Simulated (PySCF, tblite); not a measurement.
Isomers of C5H6F3O2P, one GFN2-xTB conformer each. Single-point energies are computed at PBE0/pcSseg-1 (PySCF, gas phase, no added dispersion term), electronic only.

Question: Rank them by PBE0/pcSseg-1 energy, lowest first (kcal/mol).
A. `[CH2:1]=[C:2]([CH3:3])[P@@:4](=[O:5])([OH:6])[C:7]([F:8])=[C:9]([F:10])[F:11]` with C1–C2–P4–O5 3°, C2–P4–O6–H -142°, C2–P4–C7–F8 21°
B. `[CH3:1][C:2]#[C:3][P@:4](=[O:5])([OH:6])[CH2:7][C:8]([F:9])([F:10])[F:11]` with C3–P4–O6–H 115°, C3–P4–C7–C8 -78°
C. `[CH2:1]=[CH:2][CH2:3][P@@:4](=[O:5])([OH:6])[C:7]([F:8])=[C:9]([F:10])[F:11]` with C1–C2–C3–P4 -117°, C2–C3–P4–O5 -52°, C3–P4–O6–H -141°, C3–P4–C7–F8 19°

Answer: B (0.0), A (18.0), C (20.3).

As drawn, the lowest has a C≡C bond, which the highest lacks; the highest has a C=C bond outside aromatic rings, which the lowest lacks. Neighbours under 2.5 kcal/mol apart (C=C(C)[P@@](=O)(O)C(F)=C(F)F and C=CC[P@@](=O)(O)C(F)=C(F)F) can change places with a better method, another conformer or zero-point energy. GFN2-xTB itself gives, in the same order: 0.0, 9.5, 12.7. Both levels put the same isomer lowest; measured from each level's own lowest isomer, the values differ by up to 8.5 kcal/mol (C=C(C)[P@@](=O)(O)C(F)=C(F)F: 9.5 against 18.0).

Q: Which frontier levels, dipoles and rotational constants go with these structures?

A: 
```csv
SMILES,"HOMO (eV, PBE0/pcSseg-1)",LUMO (eV),dipole (D),"A, B, C (MHz)"
CC#C[P@](=O)(O)CC(F)(F)F,-8.23,-0.33,4.46,"1198, 708.4, 532.8"
C=C(C)[P@@](=O)(O)C(F)=C(F)F,-7.74,-0.95,2.66,"1561, 699.5, 597.5"
C=CC[P@@](=O)(O)C(F)=C(F)F,-7.79,-0.49,2.36,"1974, 559.1, 496.9"
```

Q: What happens when harmonic zero-point energies from GFN2-xTB frequencies are added?

A: 
```csv
SMILES,ZPE (kcal/mol),electronic (kcal/mol),with ZPE (kcal/mol)
CC#C[P@](=O)(O)CC(F)(F)F,66.1,0.0,0.0
C=C(C)[P@@](=O)(O)C(F)=C(F)F,66.6,18.0,18.4
C=CC[P@@](=O)(O)C(F)=C(F)F,66.4,20.3,20.6
```

The zero-point energies span 0.5 kcal/mol. The order is unchanged.

Wall time of the runs with 17 atoms in the input: PBE0/pcSseg-1 NMR shielding in PySCF (3 runs), 47 to 56 s each. They ran on one thread of Arm Neoverse V1 or Arm Neoverse V2. Each time covers all that its run computed. The hosts were shared, so the times are rough.
